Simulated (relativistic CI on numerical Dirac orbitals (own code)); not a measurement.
Line list: Electric-dipole lines, Pa LXXIV

These numbers are calculated, not measured: Dirac-Coulomb-Breit CI, separate exchange-only KLI orbitals for each configuration, model QED, unscaled Slater integrals (own radial code, finite nucleus).

CI space (outside the closed core [Ne]): 3s2.3p6, 3s2.3p5.3d, 3s.3p6.3d, 3s2.3p5.4s, 3s2.3p5.4p, 3s2.3p5.4d, 3s2.3p5.4f, 3s.3p6.4s, 3p6.3d.4p, 3s.3p6.4p, 3s.3p6.4d, 3s.3p6.4f, 3s2.3p5.5s, 3s2.3p5.5p, 3s2.3p5.5d, 3s2.3p5.5f, 3s2.3p5.5g, 3s.3p6.5s, 3s.3p6.5p, 3s2.3p5.6s, 3s2.3p5.6p, 3s.3p6.5d, 3p6.3d2, 3p5.3d3, 3p5.3d2.4s, 3p5.3d2.4p, 3p5.3d2.4d, 3p5.3d2.4f, 3p6.3d.4s, 3p5.3d.4s2, 3p5.3d.4s.4p, 3p5.3d.4s.4d, 3p5.3d.4s.4f. Double excitations out of closed p, d and f shells are left out; levels of such configurations are missing from the list, as are those of other unlisted configurations, and high levels can miss mixing partners. These lack a partner that the ground configuration has and come out too high: 3s2.3p5.5s, 3s2.3p5.5p, 3s2.3p5.5d, 3s2.3p5.5f, 3s2.3p5.5g.

```csv
λ vac (nm),Lower,Upper,A (s⁻¹),E lower (10³ cm⁻¹),E upper (10³ cm⁻¹)
0.20395,3s2.3p5.3d 3F°_3 [4],3s2.3p5.5f 3G_4 [206],1.80e+14,2665.6,51697.6
0.21016,3s2.3p5.3d 3F°_4 [6],3s2.3p5.5f 3G_5 [209],1.79e+14,4238.9,51822.7
0.27196,3s2.3p6 1S_0 [1],3s2.3p5.4d 1P°_1 [115],5.13e+14,0.0,36770.1
0.28429,3s2.3p5.3d 3F°_2 [10],3s2.3p5.4f 3G_3 [177],4.89e+14,10338.7,45514.3
0.28444,3s2.3p5.3d 3P°_0 [2],3s2.3p5.4f 3D_1 [117],2.51e+14,2513.0,37669.2
0.28467,3s2.3p5.3d 3F°_3 [4],3s2.3p5.4f 3F_3 [123],1.01e+14,2665.6,37794.4
0.28467,3s.3p6.3d 3D_1 [14],3s.3p6.4f 3F°_2 [185],4.41e+14,12830.6,47959.0
0.28484,3s2.3p5.3d 3P°_1 [3],3s2.3p5.4f 3D_2 [121],2.99e+14,2644.0,37751.8
0.28507,3s2.3p5.3d 3D°_2 [5],3s2.3p5.4f 3F_3 [123],3.89e+14,2715.0,37794.4
0.28509,3s.3p6.3d 3D_2 [15],3s.3p6.4f 3F°_3 [186],4.83e+14,12908.4,47985.4
0.28511,3s2.3p5.3d 3F°_3 [4],3s2.3p5.4f 3G_4 [120],4.85e+14,2665.6,37739.3
0.28541,3s2.3p5.3d 3D°_2 [5],3s2.3p5.4f 3D_2 [121],1.68e+14,2715.0,37751.8
0.28551,3s2.3p5.3d 3P°_1 [3],3s2.3p5.4f 3D_1 [117],2.42e+14,2644.0,37669.2
0.28690,3s2.3p5.3d 3D°_1 [11],3s2.3p5.4f 3F_2 [178],4.27e+14,10735.1,45590.3
0.29618,3s2.3p5.3d 3P°_2 [12],3s2.3p5.4f 3D_3 [179],4.81e+14,12009.6,45773.3
0.29641,3s.3p6.3d 3D_3 [16],3s.3p6.4f 3F°_4 [187],5.01e+14,14477.9,48214.7
0.29642,3s2.3p5.3d 3F°_3 [13],3s2.3p5.4f 3G_4 [180],4.99e+14,12061.2,45796.7
0.29653,3s2.3p5.3d 3F°_4 [6],3s2.3p5.4f 3G_5 [127],4.98e+14,4238.9,37961.9
0.29659,3s2.3p5.3d 1D°_2 [7],3s2.3p5.4f 1F_3 [128],4.17e+14,4302.0,38018.6
0.29716,3s2.3p5.3d 3D°_3 [8],3s2.3p5.4f 3F_4 [129],4.46e+14,4417.8,38070.0
0.29723,3s.3p6.3d 1D_2 [17],3s.3p6.4f 1F°_3 [188],4.79e+14,14629.6,48273.3
0.29955,3s2.3p5.3d 1P°_1 [9],3s2.3p5.4f 1D_2 [130],4.00e+14,4729.7,38112.9
0.69667,3s2.3p5.4f 3G_4 [120],3s2.3p5.5g 3H°_5 [214],1.31e+14,37739.3,52093.2
0.70436,3s2.3p5.4f 3G_5 [127],3s2.3p5.5g 3H°_6 [217],1.35e+14,37961.9,52159.3
0.70786,3s2.3p5.4f 3F_4 [129],3s2.3p5.5g 3G°_5 [220],1.24e+14,38070.0,52197.2
0.93153,3s2.3p6 1S_0 [1],3s2.3p5.3d 3D°_1 [11],1.96e+13,0.0,10735.1
0.93601,3p6.3d2 1G_4 [22],3p5.3d3 1G°_4 [133],2.22e+13,27588.0,38271.6
0.94066,3p6.3d2 3F_4 [28],3p5.3d3 3G°_5 [152],1.66e+13,29132.2,39763.0
0.97630,3s2.3p5.3d 3F°_3 [4],3s.3p6.3d 3D_2 [15],2.06e+13,2665.6,12908.4
0.97666,3s2.3p5.3d 3F°_4 [6],3s.3p6.3d 3D_3 [16],1.89e+13,4238.9,14477.9
```

Terms are leading LS components. Brackets give the number of a level in order of energy, since labels repeat. The list gives strong lines, with weight on those to low levels, without lines whose two gauges differ by over a factor of 2.5, among the lowest 400 of 2042 levels, so that lines to higher ones, which can be the strongest, are missing. Levels whose partners in the same complex of configurations lie outside the list can be far off, and so can their lines. Rates are taken at the computed energies, electric ones in the length gauge.

At this charge energies of transitions that change n are usually good to better than 1 %, and those within a shell (Δn = 0) to a few per cent.

LS names give the leading component of a level, which can be under half, so a name can repeat, a term be missing and a line seem to break the LS rules.

The calculation behind this took 4.6 s (wall time) on one thread of Intel Xeon Platinum 8375C (Ice Lake). The host was shared, so the time is rough.
